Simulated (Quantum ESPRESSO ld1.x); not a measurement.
Species: Ra+. Configuration: [Rn] 7s1. Method: Dirac Kohn-Sham, Engel-Vosko exchange with Perdew-Wang LDA correlation, spin-unpolarised, spherical densities, point nucleus; computed with ld1.x of Quantum ESPRESSO 7.5.

Normalised radial functions P(r) = r R(r) (large component), r in bohr:

```
   r/bohr * 5p3/2, o 7s1/2, + 6d3/2 (the largest magnitude, 1.19, reaches the edge; | marks zero, & curves that meet)
 0.001082                             &
 0.001501                             &o
 0.002068                             &o
 0.002847                             &o
 0.003921                             +&
   0.0054                             +&
 0.007496                             +o*
  0.01032                             +o *
  0.01422                             &    *
  0.01958                             &     *
  0.02696                            o|+      *
  0.03713                            o|+      *
  0.05154                            o| +  *
  0.07098                           * o +
  0.09775                    *        | &
   0.1346                  *          |+o
   0.1854                            &*
   0.2573                          &  |             *
   0.3544                          + o|             *
    0.488                      *      |+ o
   0.6721  *                          |  o +
   0.9256  *                        o |   +
    1.285               *       o   + |
    1.769                    +    *o  |
    2.437                +            *    o
    3.356                 +           *           o
    4.621                    +        *           o
    6.415                        +    *      o
    8.834                           + * o
    12.17                             &
```

5p3/2: eigenvalue -155.01 eV, 3 radial nodes at r = 0.0660, 0.187, 0.446 bohr, <r> = 0.849 bohr, 90 % of the charge inside 1.21 bohr. 7s1/2: eigenvalue -7.795 eV, 6 radial nodes at r = 0.0166, 0.0678, 0.174, 0.385, 0.837, 1.99 bohr, <r> = 4.45 bohr, 90 % of the charge inside 6.46 bohr. 6d3/2 (empty): eigenvalue -6.348 eV, 3 radial nodes at r = 0.162, 0.442, 1.20 bohr, <r> = 3.60 bohr, 90 % of the charge inside 5.62 bohr.

Time and hardware: the calculation behind this took 2 s of wall time on one thread (processor not recorded).
